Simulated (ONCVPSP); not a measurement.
## Cm (Z = 96): excitation energies, all-electron against ONCV

- Element: curium (Cm)
- Generator: ONCVPSP 4.0.1
- Type: optimised norm-conserving Vanderbilt (ONCV)
- Functional: LDA (Perdew-Wang 92)
- Relativity: scalar-relativistic
- Frozen core: [Xe] 4f14 5d10
- Valence charge: 18
- Reference configuration: 5f7 6s2 6p6 6d1 7s1 (charge +1)
- Partial waves: 6s+7s: rc 2.55 bohr, ncon 4, nbas 8, qcut 5.9 1/bohr, 2 projectors; 6p: rc 2.80 bohr, ncon 4, nbas 7, qcut 3.9 1/bohr, 2 projectors, debl 1.6 Ha; 6d: rc 2.95 bohr, ncon 4, nbas 8, qcut 4.2 1/bohr, 2 projectors, debl 3.5 Ha; 5f: rc 1.30 bohr, ncon 3, nbas 7, qcut 11.9 1/bohr, 2 projectors, debl 2.8 Ha
- Local potential: polynomial inside 1.00 bohr (lpopt 4, dvloc0 4 Ha)
- Core correction: none

In the p channel the program set the typed energies aside and used -1.198, 0.050 Ha.

Energies are relative to the spin-unpolarised reference configuration 5f7 6s2 6p6 6d1 7s1; without spin polarisation the order of configurations can differ from experiment.

```
valence configuration  charge  ΔE all-electron (eV)  error AE − PS (meV)
  5f7 6s2 6p6 6d1 7s2       0                -7.380                 +4.0
  5f7 6s2 6p6 6d1 7s0      +2                13.140                 -7.6
```

(1) What are ΔE and the potential's error for 5f7 6s2 6p6 6d0 7s2?

(2) What are ΔE and the potential's error for 5f7 6s2 6p6 6d0 7s0?

Levels in the configuration 5f7 6s2 6p6 6d0 7s0:

```
level  all-electron (eV)  pseudo (eV)
   5f            -30.953      -30.930
   6s            -80.457      -80.406
   6p            -49.935      -49.926
```

Note: ghosts flagged at negative energy: s at -81.4 eV; GHOST(+) flagged for p at 20.5 eV, d at 134.8 eV. A true bound ghost makes a file unfit for plane-wave use.

## Answers

(1) ΔE = -1.964 eV all-electron; the error (AE − PS) is -6.1 meV.

(2) ΔE = 32.130 eV all-electron; the error (AE − PS) is -17 meV.

Cost: the ONCVPSP run behind this took 6.3 s of wall time on one thread (processor not recorded).
